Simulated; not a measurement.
Compare A (`CC[N](C)[Ti]([F])([F])[N](C)CC`) with its isomer B (`CC(C)[NH][Ti]([F])([F])[NH]C(C)C`).

Gas-phase electronic energies from the program, PBE0-D4/def2-TZVP geometries. CCSD(T)/CBS is the MP2 limit (def2-TZVPP, def2-QZVPP) plus CCSD(T) − MP2 in def2-TZVPP, frozen cores. DFT in def2-TZVPP. B3LYP here is the variant with VWN-RPA as its local correlation; programs differ in this. For Ti outer-core shells are correlated without core-valence functions, which leaves a few kJ/mol of doubt a bond. Scalar relativity is left out up to krypton. One conformer a species, not always the lowest.

**Question.** Which is lower in electronic energy at CCSD(T)/CBS, and by how much? (Best estimate.)

**Answer.** Computed: B, by 16.6 kcal/mol.

**Question.** Give E(B) − E(A) in kcal/mol with B3LYP, B2PLYP, CCSD(T)/def2-SVP, ωB97M-V, PBE-D4, BLYP-D4, B3LYP-D4. (An estimate is asked.)

**Answer.** Computed: B3LYP -16.0, B2PLYP -15.7, CCSD(T)/def2-SVP -12.8, ωB97M-V -17.1, PBE-D4 -14.5, BLYP-D4 -13.6, B3LYP-D4 -14.8. None reverses the order clearly.

Largest T1 diagnostic: 0.020.

Leaving LDA and LC-ωPBE aside and taking each functional with its dispersion term where it has one, the values spread over 3.5 kcal/mol, from ωB97M-V to BLYP-D4. LDA lies +1.2 kcal/mol from PBE without D4. At CCSD(T), def2-SVP lies +3.9 kcal/mol from the extrapolated value and def2-TZVPP +0.6 kcal/mol.

Wall-clock times of runs on species here (27 atoms): LC-wPBE/def2-TZVPP single point (2 runs), 2.8 to 14 s each; CCSD(T)/def2-SVP single point (2 runs), 5.5 to 17 s each; wB97M-V/def2-TZVPP single point (2 runs), 4.9 to 24 s each; CCSD(T)/def2-TZVPP single point (2 runs), 1.8 to 2.1 min each. They ran on one NVIDIA H100 GPU, with 11 threads of AMD EPYC 7R13. The hosts were shared with other jobs. The program was a development build.
